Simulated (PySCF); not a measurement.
# Electron correlation in Ta⁶³⁺ (tantalum, charge +63)

[Ne], closed-shell 1S. Calculation: PySCF 2.14, in an uncontracted even-tempered set (15 s from 42 bohr⁻², ratio 2.5; 9 p from 54 bohr⁻², ratio 2.5; 5 d from 210 bohr⁻², ratio 2.7; 4 f from 320 bohr⁻², ratio 2.7); the non-relativistic Hamiltonian (point nucleus). Frozen: nothing; 10 electrons correlated; the 10 highest virtual orbitals of each spin left out.

```json
{"level": "CCSD", "correlation energy (mhartree)": "-376.63"}
{"level": "(T)", "correlation energy (mhartree)": "-0.04"}
{"level": "CCSD(T)", "correlation energy (mhartree)": "-376.67"}
```

Diagnostics: T1 = 1.8e-05, D1 = 0.0000, largest double amplitude 0.002.

Task: Is a single reference adequate?

Result: Yes, within this model without spin-orbit coupling: T1 lies below 0.03 and no double amplitude reaches 0.07.

At this charge a non-relativistic calculation is a model, useful for the Z dependence of the correlation energy.
